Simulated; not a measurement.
Results of a calculation; reference values are marked as such.
All-electron atom: the fermium ion Fm6+ in [Rn] 5f7 7p1 (not the ground configuration). Level of theory: scalar-relativistic Kohn-Sham, PBEsol, spin-polarised, spherical densities, finite nucleus; open shells are filled with parallel spins first (spin-orbit coupling, left out, can overturn this in heavy ions); Fermi nuclear charge, rms radius 5.89 fm (estimated from 0.836 A^(1/3) + 0.57 fm) (a radial shooting solver on a logarithmic mesh with Libxc functionals).

Radial electron density D(r) = 4 pi r^2 rho(r):

| r (bohr) | D(r) (e/bohr) | spin D(r) |
|---|---|---|
| 0.001274 | 45.76 | -0.0000878 |
| 0.001484 | 54.04 | -0.0000993 |
| 0.001741 | 63.87 | -0.000110 |
| 0.002027 | 74.20 | -0.000117 |
| 0.002359 | 85.37 | -0.000119 |
| 0.002747 | 97.10 | -0.000109 |
| 0.003223 | 109.6 | -0.0000800 |
| 0.003752 | 121.1 | -0.0000242 |
| 0.004368 | 131.6 | 0.0000733 |
| 0.005126 | 140.5 | 0.000242 |
| 0.005968 | 146.3 | 0.000493 |
| 0.006948 | 148.8 | 0.000863 |
| 0.008153 | 147.7 | 0.00143 |
| 0.009492 | 143.4 | 0.00216 |
| 0.01105 | 137.4 | 0.00313 |
| 0.01297 | 131.4 | 0.00440 |
| 0.0151 | 129.0 | 0.00578 |
| 0.01757 | 132.4 | 0.00718 |
| 0.02062 | 143.9 | 0.00835 |
| 0.02401 | 161.2 | 0.00874 |
| 0.02795 | 180.9 | 0.00799 |
| 0.0328 | 197.1 | 0.00577 |
| 0.03818 | 201.7 | 0.00313 |
| 0.04445 | 193.6 | 0.00282 |
| 0.05217 | 176.2 | 0.0120 |
| 0.06073 | 162.3 | 0.0422 |
| 0.0707 | 161.6 | 0.113 |
| 0.0823 | 175.5 | 0.251 |
| 0.09658 | 193.5 | 0.508 |
| 0.1124 | 195.5 | 0.889 |
| 0.1309 | 175.1 | 1.41 |
| 0.1536 | 143.2 | 2.03 |
| 0.1788 | 126.6 | 2.53 |
| 0.2082 | 132.9 | 2.66 |
| 0.2443 | 146.5 | 2.18 |
| 0.2844 | 140.9 | 1.21 |
| 0.3311 | 112.1 | 0.233 |
| 0.3885 | 76.40 | 0.0610 |
| 0.4523 | 56.95 | 1.31 |
| 0.5266 | 52.23 | 3.81 |
| 0.618 | 50.08 | 6.80 |
| 0.7194 | 42.90 | 8.77 |
| 0.8375 | 32.86 | 9.15 |
| 0.9828 | 24.05 | 7.87 |
| 1.144 | 18.14 | 5.69 |
| 1.332 | 13.06 | 3.36 |
| 1.563 | 7.948 | 1.50 |
| 1.82 | 4.102 | 0.626 |
| 2.118 | 1.890 | 0.456 |
| 2.466 | 0.9921 | 0.551 |
| 2.894 | 0.6383 | 0.549 |
| 3.369 | 0.3838 | 0.371 |
| 3.922 | 0.1698 | 0.169 |
| 4.603 | 0.04762 | 0.0476 |
| 5.358 | 0.008994 | 0.00899 |
| 6.238 | 0.001014 | 0.00101 |

D(r) has 4 maxima, at r = 0.00717, 0.0373, 0.105, 0.256 bohr, and minima at 0.0151, 0.0658, 0.183 bohr, inside which lie 1.82, 10.68, 30.12 electrons.

The calculation behind this took 0.42 s (wall time) on one thread (processor not recorded).
